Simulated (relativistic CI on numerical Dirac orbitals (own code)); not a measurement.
Calculated at this level of theory: Dirac-Coulomb-Breit CI, KLI orbitals optimised for each configuration, a model potential for QED, unscaled Slater integrals (own radial code, finite nucleus).

Configuration list (outside the closed core [Ar] 3d10): 4s2.4p6.4d3, 4s2.4p6.4d2.4f, 4s2.4p5.4d4, 4s2.4p5.4d3.4f, 4s.4p6.4d4, 4s.4p6.4d3.4f, 4s2.4p6.4d2.5s, 4s2.4p6.4d.4f.5s, 4s2.4p6.4d2.5p, 4s2.4p5.4d3.5s, 4p6.4d4.4f, 4s2.4p6.4d2.5f, 4s.4p6.4d2.4f.5s, 4s2.4p6.4d.5s.5p, 4s2.4p6.4d2.6s, 4s2.4p6.4d2.6p, 4s2.4p6.4d2.6f, 4s2.4p6.4d2.7p, 4s2.4p6.4d.4f2, 4s2.4p6.4f3, 4s2.4p5.4d.4f3, 4s.4p6.4d.4f3, 4s2.4p6.4f2.5s, 4p6.4d5, 4p5.4d6, 4p5.4d5.4f, 4s2.4p6.4d.5s2, 4s2.4p6.4f.5s2, 4s2.4p5.4d.4f.5s2, 4s.4p6.4d.4f.5s2. Double excitations out of closed p, d and f shells are left out; levels of such configurations are missing from the list, as are those of other unlisted configurations, and high levels can miss mixing partners. These lack a partner that the ground configuration has and come out too high: 4s2.4p6.4d2.5p, 4s2.4p5.4d3.5s, 4s2.4p6.4d2.5f, 4s2.4p6.4d2.6s, 4s2.4p6.4d2.6p.

At this charge energies of transitions that change n are usually good to better than 1 %, and those within a shell (Δn = 0) to a few per cent.

Outline of the computed level scheme of Ra L. Lowest level of each configuration: 4s2.4p6.4d3 4F_3/2 at 0.000 eV; 4s2.4p5.4d4 4P°_3/2 at 215.854 eV; 4s2.4p6.4d2.4f 4H°_7/2 at 295.059 eV.

Some strong electric-dipole decays among the lowest 45 levels: 4s2.4p5.4d4 4D°_1/2 → 4s2.4p6.4d3 4F_3/2 (5.9e+11 s⁻¹); 4s2.4p5.4d4 2D°_3/2 → 4s2.4p6.4d3 4F_3/2 (3.7e+11 s⁻¹); 4s2.4p5.4d4 2F°_5/2 → 4s2.4p6.4d3 4F_3/2 (2.6e+11 s⁻¹); 4s2.4p5.4d4 4D°_5/2 → 4s2.4p6.4d3 4F_3/2 (2.2e+10 s⁻¹); 4s2.4p5.4d4 4P°_1/2 → 4s2.4p6.4d3 4P_3/2 (1.3e+10 s⁻¹); 4s2.4p5.4d4 4F°_5/2 → 4s2.4p6.4d3 4F_3/2 (1.3e+10 s⁻¹); 4s2.4p5.4d4 4D°_7/2 → 4s2.4p6.4d3 4F_5/2 (1.1e+10 s⁻¹); 4s2.4p5.4d4 4P°_3/2 → 4s2.4p6.4d3 4F_3/2 (1.1e+10 s⁻¹).

LS names give the leading component of a level, which can be under half, so a name can repeat, a term be missing and a line seem to break the LS rules.

Run time: the run behind this needed 7.9 s of wall time on one thread of AMD EPYC 9R45 (Zen 5). The host was shared with other jobs.
